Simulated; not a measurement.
Basis sets compared for AlMe2(NH2) (C2H8AlN). Charge 0, multiplicity 1. Geometry PBE0-D4/def2-SVP. The program on 2 threads of Intel Xeon 6975P-C on a shared host; times are rough, and most runs start from earlier orbitals.

| atom | x (Å) | y (Å) | z (Å) |
| --- | --- | --- | --- |
| Al1 | -0.125 | -0.102 | 0.099 |
| C2 | 0.683 | 1.473 | 0.938 |
| C3 | 0.304 | -0.664 | -1.727 |
| N4 | -1.295 | -1.061 | 1.035 |
| H5 | 0.337 | 1.639 | 1.971 |
| H6 | 0.460 | 2.388 | 0.362 |
| H7 | 1.783 | 1.388 | 0.967 |
| H8 | -0.247 | -1.564 | -2.045 |
| H9 | 1.381 | -0.881 | -1.833 |
| H10 | 0.078 | 0.136 | -2.453 |
| H11 | -1.589 | -0.860 | 1.984 |
| H12 | -1.771 | -1.892 | 0.702 |

Binding counts from free atoms (Al doublet, C triplet, N quartet, H doublet) in the same basis, without a counterpoise term.

```tsv
level	functions	energy (Eh)	HOMO (eV)	LUMO (eV)	binding per atom (eV)	wall time
HF/STO-3G	32	-372.2962	-7.70	9.86	3.60	0.2 s
PBE-D4/def2-SVP	100	-377.7590	-5.59	-0.22	3.76	1.1 s
PBE0-D4/def2-SVP	100	-377.8085	-7.00	0.56	3.72	1.2 s
```

(1) Estimate the rows for HF/def2-TZVP, PBE-D4/def2-TZVP (with forces), PBE0-D4/def2-TZVP.

## Answers

(1) 
```csv
level,functions,energy (Eh),HOMO (eV),LUMO (eV),binding per atom (eV),wall time
HF/def2-TZVP,178,-376.8743,-10.59,2.66,2.75,1.7 s
PBE-D4/def2-TZVP (with forces),178,-378.0051,-5.80,-0.42,3.76,2.3 s
PBE0-D4/def2-TZVP,178,-378.0483,-7.18,0.33,3.71,2.4 s
```
